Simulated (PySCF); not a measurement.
Here is a job for PySCF.
```python
from pyscf import gto, scf, mp

mol = gto.Mole()
mol.atom = '''
    F    -0.86134566   -0.63254016   -1.02874238
    C    -0.35035604   -0.00774362    0.01889747
    F    -0.84407447    1.21875581    0.05006863
    F    -0.74576507   -0.64039210    1.11088556
    Cl    1.42134135    0.03141469   -0.07666418
'''
mol.basis = 'aug-cc-pvdz'
mol.verbose = 4
mol.build()

mf = scf.RHF(mol)
mf.kernel()

pt = mp.MP2(mf)
pt.kernel()
print('E(MP2) = %.10f' % pt.e_tot)
```

Question: Give the number of basis functions at the level PySCF with MP2/aug-cc-pVDZ.

Answer: 119

Question: Predict the total energy from MP2/aug-cc-pVDZ.

Answer: -796.6344 Eh

Question: Give the SCF-reference HOMO energy at the level MP2/aug-cc-pVDZ.

Answer: -13.82 eV

Question: What is the computed nuclear repulsion energy (MP2/aug-cc-pVDZ)?

Answer: 250.0951 Eh

Question: What SCF-reference HOMO-LUMO gap does MP2/aug-cc-pVDZ give?

Answer: 15.68 eV

Question: What is the computed MP2 correlation energy (MP2/aug-cc-pVDZ)?

Answer: -0.9062 Eh
